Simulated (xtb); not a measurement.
Input for xtb:
```
$ xtb mol.xyz --gfn 2 --chrg -1 --opt vtight --json

# file mol.xyz
6

O      1.75187771     0.27403307     0.04915722
C      0.58201601     0.41842423     0.03585545
H      0.06299058     1.36496619     0.02498187
C     -0.31783735    -0.75149307     0.04810263
H     -1.01563698    -0.67530376     0.87607526
H     -1.00274775    -0.73369456    -0.88301277
```

Problem. Give the HOMO-LUMO gap at the level GFN2-xTB in xtb.

Solution. 4.83 eV

Problem. Estimate the total energy at the end of the optimisation that GFN2-xTB returns for this input.

Solution. -272.6935 eV
